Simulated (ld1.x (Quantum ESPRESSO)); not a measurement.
## cerium (Ce) PAW: all-electron and pseudo phase curves

Ce, PAW, made with ld1.x (Quantum ESPRESSO) 7.5 (PBE, scalar-relativistic). Core [Kr] 4d10 4f1, reference 5s2 5p6 5d1 6s2 6p0. Waves: 5s (bound): rcut 2.20, rcutus 2.55 bohr; 6s (bound): rcut 2.20, rcutus 2.55 bohr; 5p (bound): rcut 2.55, rcutus 3.30 bohr; 6p (bound, empty): rcut 2.55, rcutus 3.30 bohr; 5d (bound): rcut 2.75, rcutus 3.65 bohr; 5d channel at 0.55 Ry: rcut 2.75, rcutus 3.65 bohr. Local part: all-electron potential smoothed inside 2.00 bohr (lloc = -1). Core correction: a·sin(br)/r model core, default radius (core density twice the valence density). Augmentation charge: BESSEL, radius 1.70 bohr.

The phase is arctan(r·u′/u) with u = r·R(r), unwrapped; energies in Ry, scanned from -5 to 5 Ry. A pole is an energy at which the radial function vanishes at the test radius. The pseudo phase is shifted by a multiple of π to meet the all-electron one at the reference energy, and phase errors are pseudo minus all-electron; the curves can meet again beyond the range given. Levels narrower than the energy grid can be missing from the lists of poles.

**Question.** For each channel, where are the poles, and over which energies does the pseudopotential scatter like the atom?

**Answer.**

```
channel  radius (bohr)  reference energy (Ry)  poles, all-electron      poles, pseudo  unbroken range about the reference energy with phases within 0.05 rad  phase error 1 Ry above the reference energy (rad)
      s           3.94                  -0.28    -2.98, 0.76, 4.96  -2.98, 0.76, 3.34                                                              below 3.2                                             +0.000
      p           3.94                  -0.10          -1.68, 1.50        -1.69, 1.17                                                            -1.7 to 0.2                                             -0.059
      d           3.94                  -0.22           0.03, 2.91  -1.39, 0.03, 2.00                                                            -1.0 to 0.9                                             -0.008
```

The ghost test of this file was not conclusive. Its overlap operator is not positive definite in a basis up to 400 Ry (lowest eigenvalue p -0.36, d -1.01), so the file is unfit for use: the generalised eigenproblem breaks down once the basis is large enough, and its test numbers describe a broken file.

Phases in the s channel:

```tsv
E (Ry)	all-electron	pseudo
-5.00	1.450	1.450
-4.74	1.446	1.446
-4.48	1.442	1.442
-4.22	1.437	1.437
-3.96	1.432	1.432
-3.70	1.425	1.425
-3.44	1.418	1.418
-3.18	1.405	1.405
-2.92	-1.711	-1.711
-2.66	-1.741	-1.741
-2.40	-1.755	-1.755
-2.14	-1.771	-1.771
-1.88	-1.791	-1.791
-1.62	-1.817	-1.817
-1.36	-1.854	-1.854
-1.10	-1.912	-1.912
-0.84	-2.016	-2.016
-0.58	-2.263	-2.263
-0.32	-3.101	-3.101
-0.06	-4.168	-4.168
0.20	-4.497	-4.497
0.46	-4.628	-4.628
0.72	-4.703	-4.703
0.98	-4.757	-4.756
1.24	-4.804	-4.804
1.50	-4.854	-4.853
1.76	-4.918	-4.916
2.02	-5.017	-5.015
2.28	-5.224	-5.218
2.54	-5.865	-5.852
2.80	-7.036	-7.045
3.06	-7.468	-7.491
3.32	-7.623	-7.758
3.58	-7.701	-10.812
3.84	-7.749	-10.877
4.10	-7.783	-10.915
4.36	-7.809	-10.942
4.62	-7.830	-10.964
4.88	-7.849	-10.983
```

The calculation behind this took 1.8 s of wall time on one thread (processor not recorded).
